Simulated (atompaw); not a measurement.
PBE PAW (atompaw) dataset for Co (Z = 27), scalar-relativistic all-electron reference.

* Element: Co
* Generator: atompaw 4.2.0.5
* Type: PAW
* Functional: PBE
* Relativity: scalar-relativistic
* Frozen core: [Ar]
* Valence charge: 9
* Reference configuration: 3d7 4s2 4p0
* Partial waves: 4s (bound): rc 3.00 bohr; 4s channel at 0.05 Ry: rc 3.00 bohr; 4p (bound, empty): rc 3.00 bohr; 4p channel at 0.65 Ry: rc 3.00 bohr; 3d (bound): rc 1.00 bohr; 3d channel at 0.15 Ry: rc 1.00 bohr
* Local potential: bessel scheme, radius 2.55 bohr
* Core correction: smooth core density matched at 2.85 bohr
* Augmentation charge: gaussian compensation charge, radius 2.20 bohr; PAW radius 3.00 bohr; waves and projectors: custom polynom2 7 10 vanderbiltortho

All-electron outer shells of the reference configuration (PBE, scalar-relativistic, ld1.x):

```tsv
shell	level (eV)	outermost node (bohr)	outermost maximum (bohr)
3s	-102.40	0.31	0.66
3p	-65.64	0.28	0.68
3d	-8.20	–	0.66
4s	-5.47	0.96	2.32
4p	-1.28	1.05	3.25
```

What the tests gave:

```
Lowest eigenvalue of the overlap operator                : 0.86 (s channel)
Overlap eigenvalues printed by atompaw (projector basis) : 0.158, 0.361, 1.76, 311, 950, 1.31e+04
Share of each valence orbital outside the PAW sphere     : 4s 39 %, 4p 74 %, 3d 2 %
```

A Bessel basis up to 400 Ry misses an occupied level by 0.38 Ry, so cutoffs and ghosts were not judged.

Generation and tests took about 6.6 s on one core of a shared server CPU.
